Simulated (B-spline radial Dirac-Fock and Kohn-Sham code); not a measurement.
## X-ray emission lines of Sg⁷⁶⁺

System: the Sg⁷⁶⁺ ion in the configuration 1s2 2s2 2p6 3s2 3p6 3d10 4s2 (predicted ground configuration).

These are calculated numbers from a radial B-spline solver; the model is relaxed Dirac-Fock hole states (ΔSCF) with Breit and QED corrections and a finite nucleus. A line energy is the difference of two single-hole energies; the list is a selection of electric-dipole transitions between resolved j subshells. Correlation energy is missing from these numbers.

| line | energy (keV) | wavelength (Å) |
| --- | --- | --- |
| K-M3 | 158.894 | 0.078030 |
| K-M2 | 156.904 | 0.079019 |
| K-L3 | 140.971 | 0.087950 |
| K-L2 | 133.057 | 0.093181 |
| L2-N1 | 30.419 | 0.40759 |
| L1-M3 | 26.842 | 0.46191 |
| L2-M4 | 26.477 | 0.46828 |
| L1-M2 | 24.852 | 0.49889 |
| L2-M1 | 23.398 | 0.52989 |
| L3-N1 | 22.506 | 0.55091 |
| L3-M5 | 18.930 | 0.65498 |
| L3-M4 | 18.563 | 0.66791 |
